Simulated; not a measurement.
```yaml
crystal:
  periodic: [false, false, false]
  atoms:
    - {symbol: F, position_ang: [-0.559012, -1.330796, 0.943648]}
    - {symbol: C, position_ang: [0.346384, -0.508107, 0.387972]}
    - {symbol: F, position_ang: [1.029753, 0.072320, 1.387141]}
    - {symbol: F, position_ang: [1.208345, -1.268611, -0.292168]}
    - {symbol: B, position_ang: [-0.393918, 0.605511, -0.521781]}
    - {symbol: Cl, position_ang: [-1.483803, 1.685603, 0.263859]}
    - {symbol: Cl, position_ang: [-0.086448, 0.676080, -2.214472]}
basis:
  gaussian: {orbitals: "6-31++G**"}
hamiltonian: {xc: {name: HF}}
correlation: {method: mp2, frozen_orbitals: {F: 9}}
output: {forces: true}
```

```sh
$ dft run in.yaml --threads 4 --pin off --events-out ev --progress --plain --max-ram 10444MiB
```

Output, abridged:

```
Functional definition: HF
  name "HF"
  cite "Fock, Z. Phys. 61, 126 (1930) doi:10.1007/BF01340294"
  parent pbe
  exchange = exact_x
  correlation = 0
Error: "frozen_orbitals" has no count for C
```

Question: Something in this input is off. What?

Answer: Frozen orbitals are typed for one element alone, and the program wants a count for each. The program refused the input.
